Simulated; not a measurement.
Reaction (redistribution): `CC[SiH](O)[SiH3]` + `[OH][InH2]` → `CC[SiH](O)O` + `[SiH3][InH2]`

Calculated with an electronic-structure code (gas phase, PBE0-D4/def2-TZVP geometries, no zero-point term in ΔE). CCSD(T)/CBS adds triple-zeta CCSD(T) − MP2 to the extrapolated MP2 energy (def2 sets, frozen cores). DFT in def2-TZVPP. Elements past krypton have def2 core potentials. For In outer-core shells are correlated without core-valence functions, which leaves a few kJ/mol of doubt a bond. One conformer a species, not always the lowest.

```json
{"level": "r2SCAN-D4", "ΔE (kcal/mol)": "-25.8", "difference from CCSD(T)/CBS": "-0.3"}
{"level": "ωB97X-V", "ΔE (kcal/mol)": "-25.8", "difference from CCSD(T)/CBS": "-0.3"}
{"level": "B2PLYP", "ΔE (kcal/mol)": "-26.5", "difference from CCSD(T)/CBS": "-1.0"}
{"level": "PBE", "ΔE (kcal/mol)": "-23.6", "difference from CCSD(T)/CBS": "1.9"}
{"level": "HF/def2-TZVPP", "ΔE (kcal/mol)": "-31.1", "difference from CCSD(T)/CBS": "-5.6"}
{"level": "SCS-MP2/def2-TZVPP", "ΔE (kcal/mol)": "-26.9", "difference from CCSD(T)/CBS": "-1.4"}
{"level": "SCS-MP2/def2-QZVPP", "ΔE (kcal/mol)": "-26.2", "difference from CCSD(T)/CBS": "-0.7"}
{"level": "HF/CBS(def2)", "ΔE (kcal/mol)": "-30.9", "difference from CCSD(T)/CBS": "-5.4"}
{"level": "MP2/CBS(def2)", "ΔE (kcal/mol)": "-26.1", "difference from CCSD(T)/CBS": "-0.6"}
{"level": "CCSD/CBS(def2)", "ΔE (kcal/mol)": "-26.6", "difference from CCSD(T)/CBS": "-1.1"}
{"level": "CCSD(T)/CBS", "ΔE (kcal/mol)": "-25.5", "difference from CCSD(T)/CBS": "0"}
```

Largest T1 diagnostic among the species: 0.017.

In def2-TZVPP, CCSD(T) changes the Hartree–Fock value by +4.4 kcal/mol (the triples alone add +1.1 kcal/mol) and MP2 changes it by +3.9 kcal/mol. From PBE to PBE0 (25 % exact exchange), in def2-TZVPP and without D4, ΔE moves by −2.9 kcal/mol.

CCSD(T)/CBS has its own doubt, a few kJ/mol and more with outer-core shells, so smaller differences from it don't rank the levels.

Wall times of runs on species here (5 to 15 atoms): PBE0-D4/def2-TZVPP single point (4 runs), 0.96 to 8.5 s each on 2 to 4 threads, plus one NVIDIA H100 GPU for one of the runs; CCSD(T)/def2-QZVPP single point, 5 s on one NVIDIA H100 GPU, with 2 threads; CCSD(T)/def2-TZVPP single point (4 runs), 9 s to 5 min each on 2 to 4 threads, plus one NVIDIA H100 GPU for one of the runs; PBE0-D4/def2-TZVP vibrational analysis (3 runs), 24 s to 3.3 min each on 2 to 4 threads. The processor was AMD EPYC 7R13 (where recorded). Some hosts and some GPUs were shared with other jobs. The program was a development build.
